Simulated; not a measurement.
Energy difference R1 + R2 → P1, each structure at its B3LYP-D3(BJ)/def2-TZVP stationary point, reached from a drawn start (curvature not checked).
R1: H6OSi2 (SMILES [SiH3]O[SiH3]), charge 0, multiplicity 1.
P1, H8O2Si2 (SMILES O.[SiH3]O[SiH3]) (charge 0, multiplicity 1):
```xyz
12

O     -0.14083    -0.06309     0.22748
Si     1.45952    -0.00556     0.64165
H      1.56892     0.17291     2.10883
H      2.11157    -1.26521     0.23590
H      2.08606     1.14266    -0.04552
Si    -1.63846     0.01191     0.91401
H     -2.53977    -0.86373     0.13802
H     -1.56833    -0.44146     2.32173
H     -2.13406     1.40566     0.86865
H     -0.02297    -0.32714    -1.79559
O      0.37325    -0.34524    -2.67691
H      0.44520     0.57829    -2.93814
```
R2, H2O (SMILES O) (charge 0, multiplicity 1):
```xyz
3

O      0.00000     0.00000     0.38961
H      0.00000     0.76499    -0.19486
H      0.00000    -0.76499    -0.19486
```

P less R. No zero-point or thermal terms. One arrangement of each flexible species, with no search for the lowest. No counterpoise correction.

Frozen-core correlation throughout.

Run with an electronic-structure code (Gaussian basis) for Hartree–Fock, density functionals and correlated methods. Each number belongs to the level named beside it.

Total energies in hartree:

```json
[
 {"structure": "R1", "PBE/def2-TZVPPD": "-657.537423", "PBE0/def2-TZVPPD": "-657.604404", "CCSD(T)/aug-cc-pV(T+d)Z": "-656.936804"},
 {"structure": "P1", "PBE/def2-TZVPPD": "-733.924685", "PBE0/def2-TZVPPD": "-733.990924", "CCSD(T)/aug-cc-pV(T+d)Z": "-733.284533"},
 {"structure": "R2", "PBE/def2-TZVPPD": "-76.383563", "PBE0/def2-TZVPPD": "-76.383289", "CCSD(T)/aug-cc-pV(T+d)Z": "-76.342293"}
]
```

### Question
Work out the reaction energy at each level in meV (1 hartree = 27211.38625 meV), and say how far PBE/def2-TZVPPD lies from CCSD(T)/aug-cc-pV(T+d)Z.

### Answer
- PBE/def2-TZVPPD: (-733.924685) − (-657.537423) − (-76.383563) = -0.003699 hartree = -100.7 meV
- PBE0/def2-TZVPPD: (-733.990924) − (-657.604404) − (-76.383289) = -0.003231 hartree = -87.9 meV
- CCSD(T)/aug-cc-pV(T+d)Z: (-733.284533) − (-656.936804) − (-76.342293) = -0.005436 hartree = -147.9 meV
PBE/def2-TZVPPD less CCSD(T)/aug-cc-pV(T+d)Z: 47.2 meV. CCSD(T)/aug-cc-pV(T+d)Z is the level counted from, the highest shown, and no exact or measured value.

The program is a code for electronic structure.
